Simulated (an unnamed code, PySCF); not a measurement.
Barrier from R1 + R2 to the saddle point P1, each structure at its B3LYP-D3(BJ)/def2-TZVP stationary point, reached from a drawn start; harmonic modes at that level show the others as minima.
R1: H atom, charge 0, multiplicity 2.
R2, H2 (SMILES [H][H]) (charge 0, multiplicity 1):
```xyz
2

H      0.000     0.000     0.372
H      0.000     0.000    -0.372
```
P1, H3, a first-order saddle point (one imaginary mode, 800i cm⁻¹) (charge 0, multiplicity 2):
```csv
atom,x (Å),y (Å),z (Å)
H,0.0000,0.0000,-0.9336
H,0.0000,0.0000,0.0000
H,0.0000,0.0000,0.9336
```

```
level                                  barrier height (kcal/mol)  minus CCSD(T)/CBS(aug-cc-pVTZ, aug-cc-pVQZ)
-------------------------------------  -------------------------  -------------------------------------------
HF/aug-cc-pVDZ                                             16.79                                         7.15
HF/aug-cc-pVTZ                                             17.55                                         7.92
HF/aug-cc-pVQZ                                             17.59                                         7.95
SVWN5/def2-TZVPPD                                          -2.92                                       -12.55
PBE/def2-TZVPPD                                             3.58                                        -6.05
BLYP/def2-TZVPPD                                            2.82                                        -6.82
revPBE/def2-TZVPPD                                          4.73                                        -4.91
r2SCAN/def2-TZVPPD                                          2.50                                        -7.13
B97M-V/def2-TZVPPD                                          4.38                                        -5.26
B3LYP/def2-TZVPPD                                           4.22                                        -5.42
PBE0/def2-TZVPPD                                            5.63                                        -4.01
BHLYP/def2-TZVPPD                                           6.47                                        -3.16
M06-2X/def2-TZVPPD                                         11.61                                         1.97
CAM-B3LYP/def2-TZVPPD                                       4.83                                        -4.81
wB97X-V/def2-TZVPPD                                         9.05                                        -0.58
wB97M-V/def2-TZVPPD                                         8.66                                        -0.97
B2PLYP/def2-TZVPPD                                          7.14                                        -2.50
MP2/aug-cc-pVDZ                                            12.58                                         2.95
MP2/aug-cc-pVTZ                                            13.12                                         3.49
MP2/aug-cc-pVQZ                                            13.04                                         3.40
MP2/CBS(aug-cc-pVTZ, aug-cc-pVQZ)                          12.95                                         3.31
SCS-MP2/aug-cc-pVDZ                                        12.78                                         3.14
SCS-MP2/aug-cc-pVTZ                                        13.36                                         3.72
SCS-MP2/aug-cc-pVQZ                                        13.26                                         3.62
CCSD/aug-cc-pVDZ                                            9.50                                        -0.14
CCSD/aug-cc-pVTZ                                           10.08                                         0.44
CCSD/aug-cc-pVQZ                                           10.03                                         0.39
CCSD(T)/aug-cc-pVDZ                                         9.26                                        -0.37
CCSD(T)/aug-cc-pVTZ                                         9.77                                         0.13
CCSD(T)/aug-cc-pVQZ                                         9.71                                         0.07
CCSD(T)/CBS(aug-cc-pVTZ, aug-cc-pVQZ)                       9.64                                         0.00
```

 The comparison column counts from a level with limits of its own.

P less R. No zero-point or thermal terms; singlets are restricted closed shells; open shells are unrestricted. One arrangement of each flexible species, with no search for the lowest. No counterpoise correction. No path was followed down from the saddle.

CBS(a, b) extrapolates the correlation energy as X⁻³ and adds the Hartree–Fock energy of set b.

The values were computed with the unnamed code (Gaussian orbitals); PySCF for M06-2X. No computed number here is a measurement.

The unnamed code is a first-principles code.
